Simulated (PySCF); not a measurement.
PySCF was given this input for a phenyl radical whose C–H bond para to the radical carbon is stretched far beyond its equilibrium length:
```python
from pyscf import gto, scf, dft

mol = gto.Mole()
mol.atom = '''
    C     0.00657844    1.39392329    0.00206971
    C     1.21285736    0.75889559    0.00993894
    C     1.20046399   -0.63514077    0.00782669
    C    -0.00619493   -1.31265934   -0.00194905
    C    -1.20640519   -0.62375584   -0.00969592
    C    -1.20564035    0.77033552   -0.00766832
    H     2.14773318    1.29894833    0.01753479
    H     2.13549697   -1.17724242    0.01385411
    H    -0.01435648   -3.04203184   -0.00451684
    H    -2.14651307   -1.15698773   -0.01732000
    H    -2.13537713    1.31920822   -0.01364732
'''
mol.basis = 'sto-3g'
mol.spin = 1
mol.verbose = 4
mol.build()

mf = dft.UKS(mol)
mf.xc = 'b3lyp'
mf.kernel()
mf.analyze()
```

Question: What HOMO energy does PySCF with B3LYP/STO-3G give?

Answer: -4.86 eV

Question: Predict the <S^2> from B3LYP/STO-3G.

Answer: 0.761

Question: What is the computed dipole moment (B3LYP/STO-3G)?

Answer: 0.18 D

Question: What is the nuclear repulsion energy, which the geometry alone sets?

Answer: 193.7190 Eh

The HOMO energy, <S^2> and dipole moment belong to the state on which the SCF converged, which isn't shown to be the lowest.

Question: Roughly what does it cost on one core?

Answer: roughly 15 core-seconds.
